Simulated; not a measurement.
`CC1[SiH2][SiH2]1` + HCl → `ClC1[SiH2][SiH2]1` + CH₄  (substitution at a C–C bond)

Isolated molecules relaxed with PBE0-D4/def2-TZVP; ΔE leaves out vibrations. CCSD(T)/CBS adds triple-zeta CCSD(T) − MP2 to the extrapolated MP2 energy (def2 sets, frozen cores). This one scheme is used for every species. DFT in def2-TZVPP. Close contacts that the SMILES don't draw, and that count in the energies: H···Si 1.61 Å in `ClC1[SiH2][SiH2]1`.

`CC1[SiH2][SiH2]1`:

```xyz
12

C     1.517    0.500    0.075
C     0.001    0.561    0.073
Si   -1.058   -0.693    1.037
Si   -1.044   -0.402   -1.193
H     1.876   -0.524   -0.057
H     1.943    1.098   -0.736
H     1.932    0.869    1.017
H    -0.387    1.575    0.203
H    -2.101   -0.153    1.942
H    -0.313   -1.832    1.625
H    -0.290   -1.353   -2.045
H    -2.076    0.354   -1.943
```

HCl:

Cartesian coordinates in Å:
```
Cl -0.497 0.347 0.202
H 0.497 -0.347 -0.202
```

`ClC1[SiH2][SiH2]1`:

Z-matrix (Å, degrees):
```
Si
C 1 1.843
Si 1 2.529 2 50.1
H 1 1.478 2 116.4 3 -115.9
H 1 1.477 2 119.4 3 100.9
H 1 1.613 2 93.5 3 -13.1
Cl 2 1.780 1 114.7 3 114.5
H 2 1.086 1 116.7 3 -114.5
H 3 1.531 1 76.5 2 102.3
```

CH₄:

Cartesian coordinates in Å:
```
C 0.000 0.000 0.000
H -1.082 -0.045 0.117
H 0.254 0.751 -0.748
H 0.372 -0.973 -0.321
H 0.457 0.267 0.952
```

```json
{"level": "r2SCAN-D4", "ΔE (eV)": "0.60"}
{"level": "B2PLYP", "ΔE (eV)": "0.55"}
```

(1) What does CCSD(T)/CBS give? (Best estimate.)

Largest T1 diagnostic among the species: 0.015.

Answers

(1) The program gave: +0.58 eV. The listed levels differ from it by 0.02, -0.03 eV.

In def2-TZVPP, CCSD(T) changes the Hartree–Fock value by −0.11 eV (the triples alone add −0.03 eV) and MP2 changes it by −0.08 eV. From PBE to PBE0 (25 % exact exchange), in def2-TZVPP and without D4, ΔE moves by +0.10 eV.

CCSD(T)/CBS has its own doubt, a few kJ/mol and more with outer-core shells, so smaller differences from it don't rank the levels.

Wall times of runs on species here (2 to 12 atoms): PBE0-D4/def2-TZVP vibrational analysis (3 runs), 1.5 s to 2.9 min each on 2 threads; PBE0-D4/def2-TZVPP single point (4 runs), 0.2 to 5 s each on 2 to 4 threads; r2SCAN-D4/def2-TZVPP single point (4 runs), 0.6 to 8.5 s each on 2 to 4 threads; PBE0-D4/def2-TZVP relaxation (4 runs), 0.65 to 42 s each on 2 to 4 threads; CCSD(T)/def2-TZVPP single point (4 runs), 0.25 s to 1.7 min each on 2 to 4 threads. They ran on AMD EPYC 7R43 or Arm Neoverse V1 (where recorded). Some hosts were shared with other jobs. The program was a development build.
